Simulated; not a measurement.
Reactions of ClH4NOSSi, SMILES `N[Si](O)(S)Cl`.

Program: an electronic-structure code. Geometries: PBE0-D4/def2-TZVP. ΔE: electronic, gas phase. CCSD(T)/CBS is the MP2 limit (def2-TZVPP, def2-QZVPP) plus CCSD(T) − MP2 in def2-TZVPP, frozen cores. This one scheme is used for every species. DFT in def2-TZVPP. Open shells (•) are unrestricted, without spin–orbit coupling. def2 core potentials past Kr. For Ga, Sb outer-core shells are correlated without core-valence functions, which leaves a few kJ/mol of doubt a bond. Scalar relativity is left out up to krypton. One conformer a species, not always the lowest.

```tsv
reaction	CCSD(T)/CBS(def2) (kJ/mol)
`N[Si](O)(S)Cl` + CH₄ → `C[Si](N)(O)S` + HCl	109
`N[Si](O)(S)Cl` + `C=O` → `N[Si](S)(Cl)C=O` + H₂O	124
`N[Si](O)(S)Cl` → `NO` + `S[Si]Cl`	548
`N[Si](O)(S)Cl` → `[SH]`• + `N[Si](O)Cl`•	406
`N[Si](O)(S)Cl` + CH₄ → `C[Si](N)(S)Cl` + H₂O	102
`N[Si](O)(S)Cl` + `[OH][Ga]([SH])[SH]` → `N[Si](O)(S)S` + `[OH][Ga]([SH])[Cl]`	?
`N[Si](O)(S)Cl` + H₂S → `N[Si](O)(S)S` + HCl	42
`N[Si](O)(S)Cl` + H₂S → `O[Si](S)(S)Cl` + NH₃	?
`N[Si](O)(S)Cl` + `C=N` → `N=C[Si](N)(O)S` + HCl	101
`N[Si](O)(S)Cl` + `[SbH3]` → `N[Si](O)(Cl)[SbH2]` + H₂S	?
```

(1) Fill in the missing values. (An estimate is asked.)

Largest T1 diagnostic: 0.015, for `C=O`.

Results:

(1) The calculation gave: `N[Si](O)(S)Cl` + `[OH][Ga]([SH])[SH]` → `N[Si](O)(S)S` + `[OH][Ga]([SH])[Cl]`: +14.0 kJ/mol; `N[Si](O)(S)Cl` + H₂S → `O[Si](S)(S)Cl` + NH₃: +5.6 kJ/mol; `N[Si](O)(S)Cl` + `[SbH3]` → `N[Si](O)(Cl)[SbH2]` + H₂S: +30.6 kJ/mol.

Wall times of runs on species here (2 to 12 atoms): PBE0-D4/def2-TZVPP single point (22 runs), 0.2 to 7.5 s each on 2 to 4 threads, plus one NVIDIA H100 GPU for one of the runs; MP2/def2-QZVPP single point (10 runs), 4.8 to 52 s each on 2 to 4 threads, plus one NVIDIA H100 GPU for one of the runs. They ran on various AMD EPYC and Arm Neoverse processors (where recorded). Some hosts and some GPUs were shared with other jobs. The program was a development build.
